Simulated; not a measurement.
Consider the formal exchange of groups at a Ge–C bond: `N=[C](Cl)[GeH3]` + `O[C@@H]1S[Si@H]1F` → `F[Si@H]1S[C@@H]1[GeH3]` + `N=C(O)Cl`.

Gas-phase electronic energies from the program, PBE0-D4/def2-TZVP geometries. CCSD(T)/CBS is the MP2 limit (def2-TZVPP, def2-QZVPP) plus CCSD(T) − MP2 in def2-TZVPP, frozen cores. DFT in def2-TZVPP. B3LYP here is the variant with VWN-RPA as its local correlation; programs differ in this. For Ge outer-core shells are correlated without core-valence functions, which leaves a few kJ/mol of doubt a bond. Scalar relativity is left out up to krypton. Each species was taken in one conformer, which may not be the lowest.

Question: Is it downhill or uphill in electronic energy at CCSD(T)/CBS, and by how much? (An estimate is asked.)

Answer: The calculation gave: Downhill: ΔE = -78.7 kJ/mol.

Question: What do these levels give: ωB97X-V, ωB97M-V, B2PLYP, PBE0, B3LYP, MP2/CBS(def2)? (Estimate.)

Answer: Computed: ωB97X-V -82.1, ωB97M-V -81.2, B2PLYP -77.4, PBE0 -81.3, B3LYP -71.4, MP2/CBS(def2) -86.8 kJ/mol.

Largest T1 diagnostic among the species: 0.013.

From PBE to PBE0 (25 % exact exchange), in def2-TZVPP and without D4, ΔE moves by −8.6 kJ/mol.

Wall times of runs on species here (6 to 10 atoms): PBE0-D4/def2-TZVPP single point (4 runs), 1.6 to 4.3 s each; CCSD(T)/def2-TZVPP single point (4 runs), 30 s to 4.6 min each. They ran on 2 to 4 threads of various AMD EPYC, Arm Neoverse and Intel Xeon processors. The hosts were shared, and the program was a development build.
